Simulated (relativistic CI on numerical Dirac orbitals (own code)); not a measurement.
**Electric-dipole transitions in Es XCVI**

Calculated at this level of theory: Dirac-Coulomb-Breit CI, orbitals from a KLI potential per configuration, model QED (radiative potential, 1s self-energy scaled to tabulated hydrogen-like ionisation energies), unscaled Slater integrals (own radial code, finite nucleus).

CI space (outside the closed core 1s2): 2s², 2s2p, 2p², 2p3s, 2p3p, 2s3s, 2s3p, 2s3d, 2s4s, 2s4p, 2s4d, 2s4f, 2s5s, 2s5p, 3s², 2s5d, 2s5f, 2s5g, 3s3p, 3p². Levels of other configurations are missing.

```tsv
λ vac (Å)	Lower	Upper	A (s⁻¹)	E lower (10³ cm⁻¹)	E upper (10³ cm⁻¹)
0.5150	2s2p ³P°0 [2]	2s3d ³D1 [21]	3.86e+15	2408	196578
0.5158	2s2p ³P°1 [3]	2s3d ³D2 [22]	5.91e+15	2741	196610
0.6689	2s2p ³P°2 [5]	2s3d ³D3 [25]	5.52e+15	50430	199918
0.6730	2s2p ¹P°1 [6]	2s3d ¹D2 [26]	4.90e+15	51539	200116
1.8728	2s3p ³P°2 [19]	2s4d ³D3 [43]	5.86e+14	196223	249619
1.8735	2s3p ¹P°1 [20]	2s4d ¹D2 [44]	5.37e+14	196312	249687
1.8821	2s3d ³D1 [21]	2s4f ³F°2 [46]	1.05e+15	196578	249711
1.8836	2s3d ³D2 [22]	2s4f ³F°3 [45]	1.16e+15	196610	249700
1.9403	2s² ¹S0 [1]	2s2p ¹P°1 [6]	2.74e+14	0	51539
1.9467	2s2p ³P°1 [3]	2p² ¹D2 [8]	2.02e+14	2741	54109
1.9820	2s3d ³D3 [25]	2s4f ³F°4 [47]	1.17e+15	199918	250372
1.9891	2s3d ¹D2 [26]	2s4f ¹F°3 [48]	1.10e+15	200116	250390
4.0537	2s4d ³D2 [42]	2s5f ³F°3 [59]	2.07e+14	248206	272875
4.2370	2s4d ³D3 [43]	2s5f ³F°4 [61]	2.19e+14	249619	273220
4.2475	2s4d ¹D2 [44]	2s5f ¹F°3 [63]	2.09e+14	249687	273231
4.2506	2s4f ³F°3 [45]	2s5g ³G4 [62]	3.58e+14	249700	273226
4.2517	2s4f ³F°2 [46]	2s5g ³G3 [64]	3.41e+14	249711	273231
4.3368	2s4f ³F°4 [47]	2s5g ³G5 [65]	3.61e+14	250372	273430
4.3395	2s4f ¹F°3 [48]	2s5g ¹G4 [66]	3.51e+14	250390	273434
6.5252	2s3s ³S1 [11]	2s3p ³P°2 [19]	3.39e+13	180898	196223
```

Terms are leading LS components. Brackets give the number of a level in order of energy, since labels repeat. The list gives strong lines, with weight on those to low levels, without lines whose two gauges differ by over a factor of 2.5, among the lowest 66 of 76 levels, so that lines to higher ones, which can be the strongest, are missing. Levels whose partners in the same complex of configurations lie outside the list can be far off, and so can their lines. Rates are taken at the computed energies, electric ones in the length gauge.

At this charge energies of transitions that change n are usually good to better than 1 %, and those within a shell (Δn = 0) to a few per cent.

LS names give the leading component of a level, which can be under half, so a name can repeat, a term be missing and a line seem to break the LS rules.

Time and hardware: the calculation behind this needed 3.5 s on one thread (processor not recorded).
